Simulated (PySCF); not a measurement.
Al(H)(Me)2(PH3) (C2H10AlP), SMILES P.[CH3][AlH][CH3] (of its parts, which are bonded in the computed structure), neutral, multiplicity 1.

Geometry optimised at B3LYP-D3(BJ)/def2-SVP.

Method: C-PCM-M06-2X/def2-SVP in PySCF.

The values are the electrostatic part of the solvation free energy, E(continuum) − E(gas) at the gas-phase geometry, in a cavity of scaled van der Waals radii (PySCF's table); cavitation and dispersion terms are not included. A continuum can't describe solvent molecules that bind to the metal. In vacuum the orbital gap is 9.31 eV. The dipole moment in vacuum is 3.92 D.

Computed values in water (ε = 78.36), acetonitrile (ε = 35.69), chloroform (ε = 4.71):
```
solvent           ε  ΔG(elec) (kcal/mol)  dipole (D)  gap (eV)
------------  -----  -------------------  ----------  --------
water         78.36                 -6.4        5.01      9.90
acetonitrile  35.69                 -6.3        4.99      9.89
chloroform     4.71                 -4.9        4.74      9.81
```
